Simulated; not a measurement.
Worked example: BH2Cl + C3H10AlN → BH2(NH2) + C3H8AlCl

Species: BH2Cl `BCl`, singlet; C3H10AlN `C[CH](C)[AlH][NH2]`, singlet; BH2(NH2), singlet; C3H8AlCl `C[CH](C)[AlH][Cl]`, singlet. The partners trade Cl for NH2: B–Cl and Al–NH2 bonds give way to B–NH2 and Al–Cl.

Shapes, held fixed at every level: PBE0-D4/def2-TZVP. Flexible molecules stand in one conformer, not always the lowest. Programs: an electronic-structure code. Electronic energies: no zero-point or thermal term.

At CCSD(T)/CBS estimate; 1 Eh = 2625.50 kJ/mol:

| species | energy (Eh) |
| --- | --- |
| BH2Cl | -485.789093 |
| C3H10AlN | -416.934495 |
| BH2(NH2) | -81.934993 |
| C3H8AlCl | -820.836015 |

Task: Work out ΔE of the reaction at this level.

Result: 
1. Products less reactants: (-81.934993) + (-820.836015) − [(-485.789093) + (-416.934495)] = -0.047420 Eh = -124.5 kJ/mol.

Other levels give -131.8 (MP2/def2-SVP) to -122.7 kJ/mol (CCSD(T)/def2-TZVPP). No measured value is set beside it here. The CBS estimate extrapolates MP2 from def2-TZVPP and def2-QZVPP and adds CCSD(T) − MP2 in the triple-zeta set, cores frozen.

Time and hardware: 27 of the runs behind this (inputs of 4 to 15 atoms) needed 0.25 s to 3.3 min of wall time each (median 2.8 s), on 2 to 4 threads of AMD EPYC 7R13 (where recorded), plus one NVIDIA H100 GPU for 6 of the runs. Some hosts and some GPUs were shared with other jobs. The program was a development build.
